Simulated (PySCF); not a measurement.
## Radial density of Am⁺ (americium, charge +1)

MN15, [Rn] 5f7 7s1, high-spin 9S determinant. Computed with PySCF 2.14 in ANO-RCC-VTZP, with the spin-free X2C one-electron Hamiltonian (Gaussian nucleus).

```json
{"r (bohr)": "0.0111", "4πr²ρ (e/bohr)": "133.0", "4πr²(ρα − ρβ)": "0.0009"}
{"r (bohr)": "0.0187", "4πr²ρ (e/bohr)": "123.3", "4πr²(ρα − ρβ)": "0.0010"}
{"r (bohr)": "0.0314", "4πr²ρ (e/bohr)": "175.5", "4πr²(ρα − ρβ)": "0.0039"}
{"r (bohr)": "0.0529", "4πr²ρ (e/bohr)": "169.4", "4πr²(ρα − ρβ)": "-0.0018"}
{"r (bohr)": "0.0889", "4πr²ρ (e/bohr)": "162.9", "4πr²(ρα − ρβ)": "0.1279"}
{"r (bohr)": "0.150", "4πr²ρ (e/bohr)": "148.5", "4πr²(ρα − ρβ)": "0.8767"}
{"r (bohr)": "0.252", "4πr²ρ (e/bohr)": "128.9", "4πr²(ρα − ρβ)": "1.3622"}
{"r (bohr)": "0.423", "4πr²ρ (e/bohr)": "68.61", "4πr²(ρα − ρβ)": "0.0330"}
{"r (bohr)": "0.712", "4πr²ρ (e/bohr)": "40.35", "4πr²(ρα − ρβ)": "4.2151"}
{"r (bohr)": "1.20", "4πr²ρ (e/bohr)": "16.76", "4πr²(ρα − ρβ)": "5.4569"}
{"r (bohr)": "2.01", "4πr²ρ (e/bohr)": "5.389", "4πr²(ρα − ρβ)": "1.5808"}
{"r (bohr)": "3.39", "4πr²ρ (e/bohr)": "0.7070", "4πr²(ρα − ρβ)": "0.4881"}
{"r (bohr)": "5.70", "4πr²ρ (e/bohr)": "0.08036", "4πr²(ρα − ρβ)": "0.0799"}
{"r (bohr)": "9.58", "4πr²ρ (e/bohr)": "0.0003036", "4πr²(ρα − ρβ)": "0.0003"}
```

Densities and radii are taken from the X2C orbitals without a picture-change correction, which distorts them close to the nucleus.

Spin-orbit coupling, which splits the p, d and f shells strongly at this Z, is absent.
